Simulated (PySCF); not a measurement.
**Simulated characterisation data**

- geometry: GFN2-xTB
- shieldings: GIAO PBE0/pcSseg-1
- run in PySCF 2.14.0 with density-fitted response routines
- equivalent nuclei averaged, single conformer, no relativistic terms, no solvent

δ = σ(ref) − σ, references computed at the same level: $^{1}$H, $^{13}$C against TMS. Splittings of carbon signals by F and P are missing where no couplings were computed. Where no couplings were computed, multiplicities follow the n + 1 count of equivalent neighbours, and m marks all less simple cases (inequivalent or close neighbours, rings, F or P nearby). Shifts are as computed. Against solution values, carbons near 30 ppm lie about +3 ppm off and those near 130 ppm about +5 ppm. Of 1309 compounds with measured shifts, 239 miss one by over three times the rms of a fit or turn the order of signals round; such compounds aren't used in these exercises. OH and NH positions are gas-phase values without hydrogen bonding to other molecules.

Compound 1 (C5H9OPSi). $^{1}$H NMR (500 MHz, computed): δ 6.42 (m, 1H), 5.68 (m, 1H), 5.02 (m, 1H), 2.18 (d, 1H), 1.91 (d, 3H), 1.45 (m, 2H). $^{13}$C{$^{1}$H} NMR (computed): δ 144.8 (CH), 116.2 (CH), 104.5 (CH), 90.7 (C), 12.4 (CH3). Structure: SMILES C#C[Si@@H](P)O/C=C\C.

Compound 2 (C5H9OPSi). $^{1}$H NMR (500 MHz, computed): δ 4.78 (m, 1H), 2.34 (s, 3H), 1.38 (m, 2H), 0.48 (m, 3H). $^{13}$C{$^{1}$H} NMR (computed): δ 187.2 (C), 111.5 (C), 101.8 (C), 36.6 (CH3), -1.6 (CH3). Structure: `CC(=O)C#C[Si@@H](C)P`.

Compound 3 (C2H9FN2Si2). $^{1}$H NMR (500 MHz, computed): δ 5.65 (m, 1H), 5.59 (m, 1H), 3.30 (m, 1H), 3.01 (m, 1H), 2.72 (s, 3H), 0.75 (br s, 2H). $^{13}$C{$^{1}$H} NMR (computed): δ 67.2 (CH2), 41.0 (CH3). Structure: SMILES CN1C[Si@@](N)(F)[SiH2]1.

Compound 4 (C5H9OPSi). $^{1}$H NMR (500 MHz, computed): δ 7.69 (m, 1H), 6.60 (m, 1H), 5.10 (m, 2H), 2.55 (s, 3H), 1.17 (m, 2H). $^{13}$C{$^{1}$H} NMR (computed): δ 153.6 (CH), 147.9 (C), 143.1 (C), 120.0 (CH), 13.8 (CH3). Structure: SMILES Cc1ccoc1[SiH2]P.

Timing: 4 timed runs behind this (PBE0/pcSseg-1 NMR shielding; inputs of 16 to 17 atoms) took 48 to 78 s of wall time each, on one thread of Arm Neoverse N1. The hosts were shared, so the times are rough.
